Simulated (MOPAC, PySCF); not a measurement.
ortho-carborane, neutral singlet in the gas phase. 

Cartesian coordinates (Å):
```xyz
24

C     -0.7304     1.1490     0.6606
C      0.4867     1.3811    -0.3813
B     -0.5310    -1.5681     0.4143
B      1.0339    -0.9247     1.0017
B     -1.0300     0.8827    -1.0065
B      0.8657     0.8223     1.1947
B     -0.4991    -0.2426     1.5993
B      0.8085    -1.3126    -0.7323
B     -0.8616    -0.8644    -1.1992
B      0.5024     0.2074    -1.6032
B      1.6651     0.1704    -0.2532
B     -1.6617    -0.2056     0.2493
H     -1.1856     2.0453     1.0772
H      0.7560     2.4156    -0.5849
H     -0.9259    -2.6550     0.7246
H      1.7680    -1.5354     1.7232
H     -1.6840     1.6905    -1.5906
H      1.3678     1.5933     1.9530
H     -0.8963    -0.2352     2.7257
H      1.3946    -2.2125    -1.2617
H     -1.4823    -1.4319    -2.0507
H      0.8677     0.5328    -2.6928
H      2.8053     0.4711    -0.4429
H     -2.8340    -0.1735     0.4757
```
Charge 0, multiplicity 1.

All levels are single points at this geometry (B3LYP-D3(BJ)/def2-SVP); Pople sets use spherical d functions. Orbital energies aren't observables, and empty levels follow the basis.

PBE-D3(BJ)/def2-SVP in PySCF gives dipole (D) = 4.25.

### Question
Estimate the dipole (D) from each of these levels: CAM-B3LYP-D3(BJ)/def2-SVP in PySCF; PBE0-D3(BJ)/def2-SVP in PySCF; B3LYP/6-31G* in PySCF; PBE/6-31G* in PySCF; AM1 in MOPAC.

### Answer

```json
[
 {"level": "CAM-B3LYP-D3(BJ)/def2-SVP in PySCF", "dipole (D)": "4.40"},
 {"level": "PBE0-D3(BJ)/def2-SVP in PySCF", "dipole (D)": "4.36"},
 {"level": "B3LYP/6-31G* in PySCF", "dipole (D)": "4.31"},
 {"level": "PBE/6-31G* in PySCF", "dipole (D)": "4.26"},
 {"level": "AM1 in MOPAC", "dipole (D)": "2.94"}
]
```
